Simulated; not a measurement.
Stepwise reaction of `F[SiH2]C[SiH3]` with water, as a gas-phase model of exchange steps in deposition or etching. ΔE in kJ/mol.

Computed with an electronic-structure code on PBE0-D4/def2-TZVP structures; ΔE is electronic, products minus reactants. CCSD(T)/CBS adds triple-zeta CCSD(T) − MP2 to the extrapolated MP2 energy (def2 sets, frozen cores). This one scheme is used for every species. DFT in def2-TZVPP. B3LYP here is the variant with VWN-RPA as its local correlation; programs differ in this. Each species was taken in one conformer, which may not be the lowest.

```json
{"step": "1", "reaction": "`F[SiH2]C[SiH3]` + H₂O → `O[SiH](F)C[SiH3]` + H₂", "PBE-D4": "-89.6", "B3LYP-D4": "-95.6", "ωB97M-V": "-96.7", "CCSD(T)/CBS": "-92.9"}
{"step": "3", "reaction": "`O[SiH2]C[SiH](O)F` + H₂O → `O[SiH](O)C[SiH](O)F` + H₂", "PBE-D4": "-100.9", "B3LYP-D4": "-105.8", "ωB97M-V": "-108.2", "CCSD(T)/CBS": "-102.8"}
```

**Question.** Give the row of step 2, `O[SiH](F)C[SiH3]` + H₂O → `O[SiH2]C[SiH](O)F` + H₂. (An estimate is asked.)

**Answer.** The calculation gave: 
```
step                                             reaction  PBE-D4  B3LYP-D4  ωB97M-V  CCSD(T)/CBS
   2  `O[SiH](F)C[SiH3]` + H₂O → `O[SiH2]C[SiH](O)F` + H₂   -85.0     -91.9    -92.0        -88.1
```

**Question.** By hand: ΔE of the 3 steps together at CCSD(T)/CBS.

**Answer.** (-92.9) + (-88.1) + (-102.8) = -283.8 kJ/mol, or -94.6 kJ/mol a step.

In ΔE step 3 is the lowest and step 2 the highest. All are downhill at CCSD(T)/CBS. PBE-D4 differs from CCSD(T)/CBS by 1.9 to 3.3 kJ/mol a step. Only this route is followed, and other bonds may react first. Isolated molecules leave out the surface, adducts and barriers. Largest T1 diagnostic: 0.012.

Wall times of runs on species here (2 to 14 atoms): B97M-V/def2-TZVPP single point (3 runs), 0.15 to 6 s each on 2 to 4 threads; PBE0-D4/def2-TZVP relaxation (6 runs), 0.15 to 72 s each on 2 to 4 threads, plus one NVIDIA H100 GPU for 2 of the runs. They ran on various AMD EPYC and Arm Neoverse processors (where recorded). Some hosts and some GPUs were shared, so the times are rough. The program was a development build.
